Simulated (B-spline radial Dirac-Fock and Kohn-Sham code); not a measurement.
Magnetic form factor of the 5f shell of Bk

System: the free berkelium atom in the configuration [Rn] 5f8 6d1 7s2 (not the ground configuration).

Input of the calculation (task.json; shells as n, l, electrons):

```json
{"items": [{
  "Z": 97,
  "q": 0,
  "cfg": [[1, 0, 2], [2, 0, 2], [2, 1, 6], [3, 0, 2], [3, 1, 6], [3, 2, 10], [4, 0, 2], [4, 1, 6], [4, 2, 10], [4, 3, 14], [5, 0, 2], [5, 1, 6], [5, 2, 10], [5, 3, 8], [6, 0, 2], [6, 1, 6], [6, 2, 1], [7, 0, 2]],
  "A": 247,
  "rrms": 5.8153,
  "do": ["scatter"],
  "s": [0.0, 0.05, 0.1, 0.15, 0.2, 0.25, 0.3, 0.35, 0.4, 0.45, 0.5, 0.6, 0.7, 0.8, 0.9, 1.0, 1.1, 1.2, 1.4, 1.6, 1.8, 2.0, 2.5, 3.0, 3.5, 4.0, 5.0, 6.0],
  "pz": [0, 0.1, 0.2, 0.3, 0.4, 0.5, 0.6, 0.8, 1.0, 1.2, 1.4, 1.6, 1.8, 2.0, 2.5, 3.0, 4.0, 5.0, 7.0, 10.0, 15.0, 20.0, 30.0, 40.0, 60.0, 100.0],
  "hv_scatter": [8047.8, 17479.3, 20000, 30000, 50000, 200000, 500000, 1000000]
}]}
```

Launch: `python xray_run.py task.json out`

Model: Dirac-Fock densities. Program: a radial B-spline solver. ⟨j_K⟩ is the integral of the 5f radial density with the spherical Bessel function j_K(4πsr), s = sin θ/λ.

```tsv
s (Å⁻¹)	⟨j0⟩	⟨j2⟩	⟨j4⟩	⟨j6⟩
0	1.0000	0.0000	0.0000	0.0000
0.05	0.9702	0.0118	0.0001	0.0000
0.1	0.8873	0.0436	0.0010	0.0000
0.15	0.7674	0.0866	0.0045	0.0002
0.2	0.6300	0.1309	0.0116	0.0009
0.25	0.4921	0.1686	0.0223	0.0024
0.3	0.3654	0.1954	0.0359	0.0052
0.35	0.2567	0.2100	0.0508	0.0092
0.4	0.1685	0.2131	0.0656	0.0145
0.45	0.1004	0.2067	0.0790	0.0207
0.5	0.0506	0.1931	0.0902	0.0275
0.6	-0.0055	0.1536	0.1042	0.0413
0.7	-0.0225	0.1095	0.1069	0.0531
0.8	-0.0190	0.0701	0.1006	0.0615
0.9	-0.0074	0.0393	0.0882	0.0658
1	0.0052	0.0179	0.0730	0.0662
1.1	0.0153	0.0047	0.0572	0.0634
1.2	0.0219	-0.0021	0.0425	0.0583
1.4	0.0254	-0.0038	0.0194	0.0443
1.6	0.0208	0.0014	0.0059	0.0297
```

Radial moments of the shell: ⟨r²⟩ = 1.648, ⟨r⁴⟩ = 5.761, ⟨r⁶⟩ = 41.56 in powers of bohr.
